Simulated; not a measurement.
Results of a calculation; reference values are marked as such.
All-electron atom: Se in [Ar] 3d10 4s2 4p4. Level of theory: non-relativistic Kohn-Sham, BLYP, spin-polarised, spherical densities, point nucleus; open shells are filled with parallel spins first (a radial shooting solver on a logarithmic mesh with Libxc functionals).

Unscreened Slater integrals over Kohn-Sham orbitals (hartree). They are taken over the spin-up orbitals.

F0(4p,4p): 0.39696
F2(4p,4p): 0.20317
F0(4p,4s): 0.43824
G1(4p,4s): 0.28396
F0(4p,3d): 0.52589
F2(4p,3d): 0.098322
G1(4p,3d): 0.032867
G3(4p,3d): 0.029583
F0(4s,4s): 0.49577
F0(4s,3d): 0.63719
G2(4s,3d): 0.052647
F0(3d,3d): 1.4633
F2(3d,3d): 0.69426
F4(3d,3d): 0.43544

Derived for the open shells (J is the average intra-shell exchange parameter used in DFT+U). 4p: J = F2/5 = 0.04063 hartree; in LS coupling 1D lies 6 F2/25 = 0.04876 hartree above 3P.

Cost: the run behind this took 0.21 s on one thread of Arm Neoverse N1. The host was shared, so the time is rough.
